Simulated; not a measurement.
Reactions of `NCB1C=N1`.

Program: an electronic-structure code. Geometries: PBE0-D4/def2-TZVP. ΔE: electronic, gas phase. CBS: MP2 limit from def2 TZ/QZ plus the TZ coupled-cluster correction, frozen cores. This one scheme is used for every species, atoms too. No spin–orbit coupling; open shells (•) take unrestricted orbitals. Spin–orbit coupling would lower the free atoms: a little for B, C. Bonds to Ge are less sure, by a few kJ/mol each and by 10 to 20 or more in all where they break to atoms, as the def2 sets lack core-valence functions. Scalar relativity is left out up to krypton. Each species was taken in one conformer, which may not be the lowest. Close contacts that the SMILES don't draw, and that count in the energies: B···N 1.81 Å in `NC1=NCB1`.

(1) Order these by ΔE at CCSD(T)/CBS, lowest first. (An estimate is asked.)
A. `NCB1C=N1` → B• + 2 C• + 5 H• + 2 N•
B. `NCB1C=N1` + H₂ → `CB1C=N1` + NH₃
C. `NCB1C=N1` → `NC1=NCB1`
D. `NCB1C=N1` + NH₃ → `NB1C=N1` + CH₃NH₂
E. `NCB1C=N1` → `NB1C=N1` + `[CH2]` (triplet)
F. `NCB1C=N1` + CH₄ → `CB1C=N1` + CH₃NH₂
G. `NCB1C=N1` + H₂ → `B1C=N1` + CH₃NH₂
H. `NCB1C=N1` + GeH₄ → `N[CH2][GeH3]` + `B1C=N1`

Largest T1 diagnostic: 0.014, for `NC1=NCB1`.

Results:

(1) B (-117.9 kJ/mol), D (-92.0 kJ/mol), G (-22.1 kJ/mol), F (-6.1 kJ/mol), C (+10.7 kJ/mol), H (+19.0 kJ/mol), E (+299.3 kJ/mol), A (+3951.7 kJ/mol).

Wall-clock times of runs on species here (2 to 10 atoms): PBE0-D4/def2-TZVP relaxation (12 runs), 0.15 to 55 s each; PBE0-D4/def2-TZVP vibrational analysis (12 runs), 0.15 s to 5.9 min each. They ran on 2 threads of various AMD EPYC, Arm Neoverse and Intel Xeon processors (where recorded). Some hosts were shared, so the times are rough. The program was a development build.
